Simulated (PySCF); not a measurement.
**Nonlinear optical response: SMILES Nc1cccc(B(F)F)c1, C6H6BF2N**

Cartesian coordinates in Å; atom numbers follow the order of the lines, from 1:
```xyz
16

N     2.5057   -0.7877    0.1548
C     1.2780   -0.1685    0.1067
C     1.1823    1.2257    0.1079
C    -0.0473    1.8440   -0.0124
C    -1.2019    1.0940   -0.1373
C    -1.1387   -0.3049   -0.1390
B    -2.4235   -1.1603   -0.2748
F    -2.4158   -2.4839   -0.2593
F    -3.6322   -0.6424   -0.4138
C     0.1092   -0.9176   -0.0131
H     3.2769   -0.2473    0.5097
H     2.5137   -1.7625    0.4046
H     2.0819    1.8171    0.2035
H    -0.1028    2.9226   -0.0049
H    -2.1617    1.5769   -0.2327
H     0.1688   -1.9964   -0.0115
```

Method: quadratic response PBE0/def2-SVPD first hyperpolarisability, Taylor convention, gas phase in PySCF 2.14.0. Geometry: GFN2-xTB.

Give β for the processes computed.

In au, Taylor convention; the vector part is βᵢ = ⅓ Σⱼ (βᵢⱼⱼ + βⱼᵢⱼ + βⱼⱼᵢ); β∥ is 3/5 of the vector part along the dipole, the dipole points from − to +:
| process | λ (nm) | β vector norm | β∥ | β HRS | depolarisation ratio |
| --- | --- | --- | --- | --- | --- |
| static β(0;0,0) | ∞ | 362.7 | 200.8 | 139.6 | 6.70 |
| second harmonic β(−2ω;ω,ω) | 1907 | 396.3 | 220.4 | 152.1 | 7.07 |
| Pockels β(−ω;ω,0) | 1907 | 373.4 | 207.0 | – | – |
| second harmonic β(−2ω;ω,ω) | 1064 | 492.9 | 276.9 | 188.5 | 8.05 |
| Pockels β(−ω;ω,0) | 1064 | 398.9 | 221.9 | – | – |

Which lowest excitations, dipole and polarisabilities go with it?

S1 4.10 eV (f = 0.054); S2 5.35 eV (f = 0.033); S3 5.64 eV (f = 0.007); dipole 3.84 D; isotropic α 91.8 au static, 92.2 au at 1907 nm, 93.1 au at 1064 nm, 93.5 au at 953.5 nm, 97.8 au at 532 nm.

Cost: the PySCF run behind this (16 atoms in its input) took 59 s (wall time) on one thread of Arm Neoverse V2, with a peak memory of 1 GiB. The host was shared, so the time is rough.
